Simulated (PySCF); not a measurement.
Which determinant of AtI lies lowest?

Unrestricted PBE0; PySCF, scalar-relativistic core potentials, basis sets At cc-pVDZ-PP with ECP60, I cc-pVDZ-PP with ECP28. Outer shells of the fragments: At 5d10 6s2 6p5; I 4d10 5s2 5p5.

Followed along the bond (rough minima from three points):

```
2Ms+1  unpaired  ⟨S²⟩ at the start  R at minimum (Å)  Te (eV)
    1      none               0.00              2.79     0.00
    3  σ ↑, π ↑               2.00  none in the scan   ≤ 1.14
```

Solutions found at the starting distance of 2.735 Å, counted from the lowest of them; the search is not exhaustive and high or unbound solutions are not listed, so other states can lie among these:

| 2Ms+1 | unpaired | term | E (eV) | ⟨S²⟩ | ⟨Lz²⟩ | μ (D) |
| --- | --- | --- | --- | --- | --- | --- |
| 1 | none | ¹Σ⁺ | 0.00 | 0.00 | 0.00 | -0.69 |
| 3 | σ ↑, π ↑ | ³Π | 1.58 | 2.00 | 1.00 | -0.59 |
| 1 | σ ↑, π ↓ | mixed | 1.79 | 1.00 | 1.00 | -0.56 |
| 3 | π ↑↑ | ³Σ⁻ | 3.98 | 2.00 | 0.00 | -0.38 |
| 1 | π ↑↓ | mixed | 4.18 | 1.00 | 2.01 | -0.33 |
| 3 | σ ↑↑ | ³Σ⁺ | 4.34 | 2.00 | 0.00 | 0.30 |
| 1 | none | mixed | 4.84 | 0.00 | 2.00 | -0.27 |
| 3 | π ↑↑ | mixed | 5.27 | 2.00 | 2.01 | 0.37 |

A term symbol is given only where ⟨S²⟩ and ⟨Lz²⟩ are close to those of a pure state; real π, δ and φ orbitals otherwise mix terms. A positive dipole means At(−)I(+).

Spin–orbit coupling is left out, which matters for elements this heavy, above all for dissociation energies. Counting both spins, an empty level lies below a filled one in some of these solutions, because spin and occupation are held.

Cost: the PySCF run behind this (2 atoms in its input) took 11 s (wall time) on one thread of Arm Neoverse N1. The host was shared, so the time is rough.
